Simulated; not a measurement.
**Redistribution: C2H4F2 + C2HFI2 → C2H3F2I + C2H2FI**

Species: C2H4F2 (1,2-difluoroethane) `FCCF`, singlet; C2HFI2 `F/C(I)=C\I`, singlet; C2H3F2I `FCC(F)I`, singlet; C2H2FI `C=C(F)I`, singlet. The partners trade H for I; both sit on C, so the bond types are kept.

Shapes, held fixed at every level: PBE0-D4/def2-TZVP. Flexible molecules stand in one conformer, not always the lowest. Programs: an electronic-structure code. The zero-point and thermal change to 298 K, harmonic and unscaled (PBE0-D4/def2-TZVP), is -1.9 kJ/mol.

Problem. Estimate ΔH(298 K) of this reaction.

Solution. The highest level, CCSD(T)/def2-TZVPP, gives ΔH(298 K) = -4.1 kJ/mol; the levels span -9.7 to -2.4. The column of differences is taken from that level and isn't an error. No measured value is set beside it here. For atoms past krypton def2 sets carry core potentials with scalar relativity. Outer-core shells of I are correlated, in sets that cover them unevenly. Core time is wall time times threads, on shared x86 and Arm servers, and rough.

```json
{"level": "r2SCAN-D4/def2-TZVPP", "kind": "meta-GGA", "ΔH(298 K) (kJ/mol)": "-9.7", "less CCSD(T)/def2-TZVPP": "-5.6", "core time (sum over the molecules)": "40 s"}
{"level": "BHLYP-D4/def2-TZVPP", "kind": "global hybrid", "ΔH(298 K) (kJ/mol)": "-2.6", "less CCSD(T)/def2-TZVPP": "+1.5", "core time (sum over the molecules)": "35 s"}
{"level": "wB97M-V/def2-TZVPP", "kind": "range-separated hybrid", "ΔH(298 K) (kJ/mol)": "-7.2", "less CCSD(T)/def2-TZVPP": "-3.1", "core time (sum over the molecules)": "87 s"}
{"level": "B2PLYP/def2-TZVPP", "kind": "double hybrid", "ΔH(298 K) (kJ/mol)": "-3.7", "less CCSD(T)/def2-TZVPP": "+0.4", "core time (sum over the molecules)": "52 s"}
{"level": "CCSD(T)/def2-SVP", "kind": "coupled cluster or CI", "ΔH(298 K) (kJ/mol)": "-2.4", "less CCSD(T)/def2-TZVPP": "+1.7", "core time (sum over the molecules)": "68 s"}
{"level": "CCSD/def2-TZVPP", "kind": "coupled cluster or CI", "ΔH(298 K) (kJ/mol)": "-3.4", "less CCSD(T)/def2-TZVPP": "+0.7", "core time (sum over the molecules)": "–"}
{"level": "CCSD(T)/def2-TZVPP", "kind": "coupled cluster or CI", "ΔH(298 K) (kJ/mol)": "-4.1", "less CCSD(T)/def2-TZVPP": "0.0", "core time (sum over the molecules)": "12 min"}
```

Timing: 28 timed runs behind this (inputs of 6 to 8 atoms) took 1 s to 4.4 min of wall time each (median 6.8 s), on 2 to 4 threads of AMD EPYC 7B13 or Arm Neoverse V2 (where recorded), plus one NVIDIA H100 GPU for one of the runs. Among them: BHLYP-D4/def2-TZVPP single point (4 runs), 1 to 7.5 s each on 2 to 4 threads; CCSD(T)/def2-SVP single point (4 runs), 1.1 to 18 s each on 2 to 4 threads; wB97M-V/def2-TZVPP single point (4 runs), 3.4 to 16 s each on 2 to 4 threads; PBE0-D4/def2-TZVP vibrational analysis (4 runs), 32 s to 4.4 min each on 2 to 4 threads. Each time covers all that its run computed. Some hosts and some GPUs were shared, so the times are rough. The program was a development build.
